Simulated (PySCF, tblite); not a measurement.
Isomers of C4H12FNSi2, one GFN2-xTB conformer each. Single-point energies are computed at PBE0/pcSseg-1 (PySCF, gas phase, no added dispersion term), electronic only.

**Question.** Rank them by PBE0/pcSseg-1 energy, lowest first (kcal/mol).
A. `[CH3:1][C@:2]1([SiH2:3][SiH2:4][F:5])[CH2:6][CH2:7][NH:8]1` with C1–C2–Si3–Si4 66°, C2–Si3–Si4–F5 -164°, C1–C2–C6–C7 -127°, C2–C6–C7–N8 14°, C6–C7–N8–C2 -15°, C1–C2–N8–C7 131°
B. `[CH2:1]=[C:2]([F:3])[CH2:4][SiH2:5][CH2:6][NH:7][SiH3:8]` with C1–C2–C4–Si5 104°, C2–C4–Si5–C6 -68°, C4–Si5–C6–N7 -55°, Si5–C6–N7–Si8 150°

**Answer.** A (0.0), B (16.2).

As drawn, the lower has a four-membered ring, an Si–F bond and an Si–Si bond, which the higher lacks; the higher has a C=C bond outside aromatic rings, which the lower lacks. GFN2-xTB itself gives, in the same order: 0.0, 28.9. Both levels put the same isomer lowest.

**Question.** Which frontier levels, dipoles and rotational constants go with these structures?

**Answer.** 
| SMILES | HOMO (eV, PBE0/pcSseg-1) | LUMO (eV) | dipole (D) | A, B, C (MHz) |
| --- | --- | --- | --- | --- |
| C[C@]1([SiH2][SiH2]F)CCN1 | -6.41 | -1.06 | 1.86 | 2915, 699.5, 686.3 |
| C=C(F)C[SiH2]CN[SiH3] | -6.74 | 0.26 | 1.95 | 1989, 755.8, 603.1 |

**Question.** What happens when harmonic zero-point energies from GFN2-xTB frequencies are added?

**Answer.** 
```
                   SMILES  ZPE (kcal/mol)  electronic (kcal/mol)  with ZPE (kcal/mol)
C[C@]1([SiH2][SiH2]F)CCN1            94.5                    0.0                  0.0
    C=C(F)C[SiH2]CN[SiH3]            90.7                   16.2                 12.4
```

The zero-point energies span 3.8 kcal/mol. The order is unchanged.

Wall time of the runs with 20 atoms in the input: PBE0/pcSseg-1 NMR shielding in PySCF (2 runs), 42 to 43 s each. They ran on one thread of Arm Neoverse V1. Each time covers all that its run computed. The hosts were shared with other jobs.
